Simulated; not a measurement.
Values are calculated unless marked as measured or tabulated.
Species: Rn3+. Configuration: [Hg] 6p3.

Code: a radial shooting solver on a logarithmic mesh with Libxc functionals. Model: scalar-relativistic Kohn-Sham, PBEsol, spin-unpolarised, spherical densities, point nucleus.

Energy parts (hartree):
| part | energy |
|---|---|
| total | -23548.2657 |
| kinetic | 27024.6636 |
| electron-nucleus | -59014.6528 |
| Hartree | 8854.2321 |
| exchange-correlation | -412.5086 |

Orbitals (lengths in bohr, moments of r in powers of bohr; r(max) is where P^2 peaks):
orbital  occ.  eigenvalue (hartree)    r(max)      <r>      <r^2>   <1/r>
1s          2             -3625.387  0.009118  0.01503  0.0003149   109.5
2s          2             -661.1273   0.05340  0.06323   0.004749   25.74
2p          6             -560.5996   0.04491  0.05801   0.004120   22.18
3s          2             -163.0123    0.1507   0.1631    0.03047   9.523
3p          6             -134.6016    0.1519   0.1660    0.03197   8.504
3d         10             -107.4362    0.1239   0.1506    0.02652   7.948
4s          2             -39.73210    0.3374   0.3566     0.1435   4.126
4p          6             -30.43358    0.3578   0.3818     0.1655   3.679
4d         10             -20.23886    0.3622   0.3988     0.1833   3.317
4f         14              -9.12466    0.3206   0.4071     0.1962   2.951
5s          2              -8.56443    0.7191   0.7682     0.6600   1.794
5p          6              -5.84598    0.8004   0.8698     0.8504   1.545
5d         10              -2.84330    0.9341    1.070      1.307   1.227
6s          2              -1.87658     1.615    1.773      3.505  0.7311
6p          3              -1.27356     1.940    2.156      5.195  0.5910

The highest occupied level is 6p at -34.655 eV. The density falls to 0.001 e/bohr^3 at r = 3.77 bohr.

Time and hardware: the run behind this took 0.18 s of wall time on one thread (processor not recorded).
